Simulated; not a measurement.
A set of 12 reactions (ligand exchange), with CCSD(T)/CBS values in kJ/mol:

```csv
reaction,ΔE
`CCOBS` + `N[SiH3]` → `[SiH3]NBS` + `CCO`,14.1
`C/C=[C](/F)[ZnH]` + `CNC` → `C[N](C)[ZnH]` + `C/C=C\F`,-24.0
`OB[SiH2][AlH2]` + `C=CCO` → `C=CC[O][AlH2]` + `OB[SiH3]`,-125.7
`BC(=C)[SiH2][SiH3]` + `BNC` → `BN(C)[SiH2][SiH3]` + `BC=C`,-36.1
`OC[Si](O)(O)O` + `O[SiH2]F` → `O[Si](O)(O)O[SiH2]F` + CH₃OH,-147.3
`BOB1CO1` + H₂S → `SB1CO1` + `BO`,19.7
`C=C[SiH2][AlH2]` + `CCCS` → `CCC[S][AlH2]` + `C=C[SiH3]`,-118.7
`OP[SiH2][SiH3]` + `[OH][InH][Br]` → `[SiH3][O][InH][Br]` + `OP[SiH3]`,-102.0
`CC(C)(C)[O][Ge][Cl]` + HBr → `[Cl][Ge][Br]` + `CC(C)(C)O`,-32.7
`C[SiH](N)[SiH2]O` + `N[Si](O)(Cl)Cl` → `O[SiH2]N[Si](O)(Cl)Cl` + `C[SiH2]N`,-91.9
`FBB(F)F` + H₂Se → `FB(F)[SeH]` + `BF`,-85.8
`N[C](=O)[GeH2][Cl]` + `N[SiH](Cl)Cl` → `[Cl][GeH2][NH][SiH](Cl)Cl` + `NC=O`,-34.2
```

Computed with an electronic-structure code on PBE0-D4/def2-TZVP structures; ΔE is electronic, products minus reactants. CCSD(T)/CBS is the MP2 limit (def2-TZVPP, def2-QZVPP) plus CCSD(T) − MP2 in def2-TZVPP, frozen cores. This one scheme is used for every species. Double bonds are as drawn, so ΔE can hold a change between cis and trans. DFT in def2-TZVPP. B3LYP here is the variant with VWN-RPA as its local correlation; programs differ in this. Elements past krypton have def2 core potentials. For Br, Ge, In, Se outer-core shells are correlated without core-valence functions, which leaves a few kJ/mol of doubt a bond. Scalar relativity is left out up to krypton. Each species was taken in one conformer, which may not be the lowest.

**Question.** Give the mean, mean absolute and largest difference (level minus CCSD(T)/CBS, kJ/mol) for: r2SCAN-D4, PBE0-D4, B3LYP-D4, ωB97X-V, ωB97M-V, PBE, B3LYP, MP2/def2-TZVPP, SCS-MP2/def2-TZVPP, CCSD(T)/def2-TZVPP, HF/def2-QZVPP, SCS-MP2/def2-QZVPP, HF/CBS(def2), MP2/CBS(def2). (An estimate is asked.)

**Answer.** Computed: 
```tsv
level	mean	mean absolute	largest
r2SCAN-D4	2.1	4.8	8.9
PBE0-D4	5.9	9.5	19.3
B3LYP-D4	1.5	2.3	4.6
ωB97X-V	2.3	2.6	5.2
ωB97M-V	0.2	2.7	5.9
PBE	10.1	15.3	29.1
B3LYP	2.0	4.8	-14.0
MP2/def2-TZVPP	-4.1	5.3	-9.7
SCS-MP2/def2-TZVPP	-4.4	5.5	-13.4
CCSD(T)/def2-TZVPP	0.2	1.3	5.9
HF/def2-QZVPP	-8.4	14.7	-32.5
SCS-MP2/def2-QZVPP	-4.6	5.4	-13.1
HF/CBS(def2)	-8.5	14.9	-32.8
MP2/CBS(def2)	-4.3	4.6	-10.1
```

The largest T1 diagnostic in the set is 0.016, for `NC=O` (customary mark 0.02).

CCSD(T)/CBS is a level of theory with its own doubt, and the functionals carry their triple-zeta basis error, so these figures describe this set and don't rank the functionals.

Wall-clock times of runs on species here (2 to 16 atoms): PBE0-D4/def2-TZVPP single point (48 runs), 0.25 to 20 s each on 2 to 4 threads, plus one NVIDIA H100 GPU for 4 of the runs; B97M-V/def2-TZVPP single point (36 runs), 0.55 to 16 s each on 2 to 4 threads, plus one NVIDIA H100 GPU for 2 of the runs; CCSD(T)/def2-QZVPP single point (8 runs), 4.8 to 87 s each on 2 to 4 threads, plus one NVIDIA H100 GPU for one of the runs; PBE0-D4/def2-TZVP vibrational analysis (34 runs), 2.1 s to 4.5 min each on 2 to 4 threads, plus one NVIDIA H100 GPU for one of the runs. They ran on various AMD EPYC, Arm Neoverse and Intel Xeon processors (where recorded). Some hosts and some GPUs were shared, so the times are rough. The program was a development build.
